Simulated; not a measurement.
```yaml
crystal:
  periodic: [false, false, false]
  atoms:
    - {symbol: Si, position_ang: [0.578157, 2.886189, -0.075837]}
    - {symbol: C, position_ang: [-0.542797, 0.320683, -2.187971]}
    - {symbol: C, position_ang: [0.502858, -1.988627, -0.794892]}
    - {symbol: Ga, position_ang: [-0.842593, -1.986108, 2.937444]}
    - {symbol: H, position_ang: [0.083896, 2.151986, 2.593096]}
    - {symbol: H, position_ang: [3.504380, 3.114645, -0.066171]}
    - {symbol: H, position_ang: [-0.344777, 5.431673, -0.366387]}
    - {symbol: H, position_ang: [-2.422329, 0.394136, -2.504776]}
    - {symbol: H, position_ang: [0.145386, 0.418435, -4.120660]}
    - {symbol: H, position_ang: [-0.557161, -3.925337, -1.765814]}
    - {symbol: H, position_ang: [2.595140, -2.602854, -1.062075]}
    - {symbol: H, position_ang: [-3.653324, -1.727425, 2.789179]}
    - {symbol: H, position_ang: [0.987358, -2.725905, 5.009109]}
basis:
  gaussian: {orbitals: STO-3G, fitting: {mean_field: def2-universal-jkfit}}
hamiltonian: {xc: {name: B2PLYP}}
output: {forces: true}
```

```sh
$ dft run in.yaml --threads 4 --pin off --events-out ev --progress --plain --max-ram 10444MiB
```

Output, abridged:

```
Functional definition: B2PLYP
706 factors; integrals over basis functions are off by at most 1.6e-2 eV
mean field evaluation 1: about -60011.8927 eV, gradient 2.7e2 eV
mean field evaluation 2: about -60011.8906 eV, gradient 2.7e2 eV
mean field evaluation 4: about -59657.2253 eV, gradient 2.4e2 eV
mean field evaluation 8: about -61050.7527 eV, gradient 4.8e1 eV
mean field evaluation 16: about -61655.5938 eV, gradient 1.4e1 eV
mean field evaluation 32: about -61659.6349 eV, gradient 9.6e-2 eV
mean field evaluation 96: about -61659.6267 eV, gradient 2.2e-1 eV
mean field evaluation 128: about -61659.6363 eV, gradient 1.8e-1 eV
mean field -61659.63665494 eV, -2265.9498526662 hartree, gradient 2.5e-6 eV, S^2 0.000000; 6 other end points of the search recorded, 0 dependent functions left out; unrestricted orbitals would lower it
16 core orbitals not correlated: weight in the atoms' cores, before any rotation towards them, 1.000 or more for the frozen orbitals, at most 0.000 for the correlated occupied ones
reference -61659.63688987 eV, -2265.9498612997 hartree; 17, 17 occupied and 13, 13 virtual orbitals, 706 factors
second order -35.95013926 eV of doubles, -0.00000000 eV of singles
Total energy: -61669.34342747 eV, -2266.3065699771 hartree
Atom 0 at     0.578157     2.886189    -0.075837 Å, force    -2.126325     1.460699     2.756324 eV/Å
Atom 1 at    -0.542797     0.320683    -2.187971 Å, force    -2.846220     0.152862    -4.114549 eV/Å
Atom 2 at     0.502858    -1.988627    -0.794892 Å, force     1.928645    -2.253683    -1.378976 eV/Å
Atom 3 at    -0.842593    -1.986108     2.937444 Å, force    -1.086542    -0.048667     1.040104 eV/Å
Atom 4 at     0.083896     2.151986     2.593096 Å, force     0.565120     1.098258    -3.467468 eV/Å
Atom 5 at     3.504380     3.114645    -0.066171 Å, force     0.686675    -0.009148    -0.034830 eV/Å
Atom 6 at    -0.344777     5.431673    -0.366387 Å, force     0.825313    -2.643446     0.511421 eV/Å
Atom 7 at    -2.422329     0.394136    -2.504776 Å, force     4.677475    -0.122057     0.556532 eV/Å
Atom 8 at     0.145386     0.418435    -4.120660 Å, force    -1.603888    -0.201204     3.846995 eV/Å
Atom 9 at    -0.557161    -3.925337    -1.765814 Å, force     1.123819     1.798955     0.903296 eV/Å
Atom 10 at     2.595140    -2.602854    -1.062075 Å, force    -3.202903     0.799965     0.367780 eV/Å
Atom 11 at    -3.653324    -1.727425     2.789179 Å, force     2.301686    -0.360196     0.230555 eV/Å
Atom 12 at     0.987358    -2.725905     5.009109 Å, force    -1.242853     0.327660    -1.217184 eV/Å
Dipole moment:    -0.131674    -0.686402     0.046043 e Å
```

Question: Something in this input is off. What?

Answer: The coordinates are in bohr but typed as ångström. The calculation finished and met its thresholds. The result belongs to that input, not to the molecule as meant.
